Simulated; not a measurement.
Consider the ligand exchange at the Si–C bond: `[CH3][AlH][CH2][SiH2]F` + `BO` → `BO[SiH2]F` + `[CH3][AlH][CH3]`.

Gas-phase electronic energies from the program, PBE0-D4/def2-TZVP geometries. CBS: MP2 limit from def2 TZ/QZ plus the TZ coupled-cluster correction, frozen cores. This one scheme is used for every species. DFT in def2-TZVPP. Each species was taken in one conformer, which may not be the lowest.

Question: Is it downhill or uphill in electronic energy at CCSD(T)/CBS, and by how much? (An estimate is asked.)

Answer: the program gave: Downhill: ΔE = -77.9 kJ/mol.

Question: What do these levels give: PBE0-D4, ωB97X-V, PBE, r2SCAN, PBE0, MP2/def2-QZVPP? (Best estimate.)

Answer: the program gave: PBE0-D4 -67.8, ωB97X-V -76.6, PBE -65.5, r2SCAN -75.8, PBE0 -70.0, MP2/def2-QZVPP -78.9 kJ/mol.

Largest T1 diagnostic among the species: 0.014.

From PBE to PBE0 (25 % exact exchange), in def2-TZVPP and without D4, ΔE moves by −4.5 kJ/mol. In def2-TZVPP, CCSD(T) changes the Hartree–Fock value by +23.2 kJ/mol (the triples alone add +3.4 kJ/mol) and MP2 changes it by +22.7 kJ/mol. The D4 term adds +3.7 kJ/mol with B3LYP and +2.2 kJ/mol with PBE0; it sums over pairs of atoms, weighted by their polarisabilities, and B3LYP, whose exchange is more repulsive, gets the larger term.

B3LYP here is the variant with VWN-RPA as its local correlation; programs differ in this.

Wall-clock times of runs on species here (5 to 13 atoms): PBE0-D4/def2-TZVPP single point (4 runs), 0.65 to 4.2 s each on 2 to 4 threads; PBE0-D4/def2-TZVP vibrational analysis (3 runs), 13 to 90 s each on 2 threads. The processor was Arm Neoverse V1 (where recorded). Some hosts were shared with other jobs. The program was a development build.
